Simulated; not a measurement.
Reactions of `F[SiH2][SiH](F)F`.

Gas-phase electronic energies from the program, PBE0-D4/def2-TZVP geometries. CCSD(T)/CBS is the MP2 limit (def2-TZVPP, def2-QZVPP) plus CCSD(T) − MP2 in def2-TZVPP, frozen cores. This one scheme is used for every species. For Ge outer-core shells are correlated without core-valence functions, which leaves a few kJ/mol of doubt a bond. Scalar relativity is left out up to krypton. One conformer a species, not always the lowest.

| reaction | HF/CBS(def2) (kJ/mol) | CCSD/CBS(def2) (kJ/mol) |
| --- | --- | --- |
| `F[SiH2][SiH](F)F` + `O[SiH2]O` → `O[SiH2]O[SiH](F)F` + `F[SiH3]` | -195 | -170 |
| `F[SiH2][SiH](F)F` + `C=C=N` → `C=C=N[SiH](F)F` + `F[SiH3]` | -125 | -105 |
| `F[SiH2][SiH](F)F` + `[SiH3]N[SiH3]` → `F[SiH2]N([SiH3])[SiH3]` + `F[SiH2]F` | -110 | -108 |
| `F[SiH2][SiH](F)F` + `NBS` → `F[SiH2][SiH2]F` + `NB(F)S` | 22 | 26 |
| `F[SiH2][SiH](F)F` + `[CH3][AlH][O][SiH3]` → `[CH3][AlH][SiH2]F` + `F[SiH](F)O[SiH3]` | 2 | 6 |
| `F[SiH2][SiH](F)F` + CH₃OH → `OC[SiH](F)F` + `F[SiH3]` | -14 | -13 |
| `F[SiH2][SiH](F)F` + `C[NH][GeH3]` → `C[N]([GeH3])[SiH2]F` + `F[SiH2]F` | -114 | -112 |
| `F[SiH2][SiH](F)F` + `C=CC1(C)CO1` → `C=C[SiH2][SiH](F)F` + `CC1(F)CO1` | 142 | 145 |
| `F[SiH2][SiH](F)F` + H₂S → `F[SiH](F)S` + `F[SiH3]` | -93 | -88 |
| `F[SiH2][SiH](F)F` + `C#N` → `N#C[SiH](F)F` + `F[SiH3]` | -69 | -57 |

(1) Give the CCSD(T)/CBS values in the same order. (Best estimate.)

Largest T1 diagnostic: 0.015, for `C=C=N`.

Results:

(1) Computed: -167, -104, -109, 27, 7, -13, -113, 143, -88, -57 kJ/mol.

Wall-clock times of runs on species here (3 to 14 atoms): PBE0-D4/def2-TZVPP single point (26 runs), 0.25 to 11 s each on 2 to 4 threads, plus one NVIDIA H100 GPU for 2 of the runs; PBE0-D4/def2-TZVP vibrational analysis (20 runs), 2.9 s to 3.6 min each on 2 to 4 threads, plus one NVIDIA H100 GPU for one of the runs. They ran on various AMD EPYC, Arm Neoverse and Intel Xeon processors (where recorded). Some hosts and some GPUs were shared with other jobs. The program was a development build.
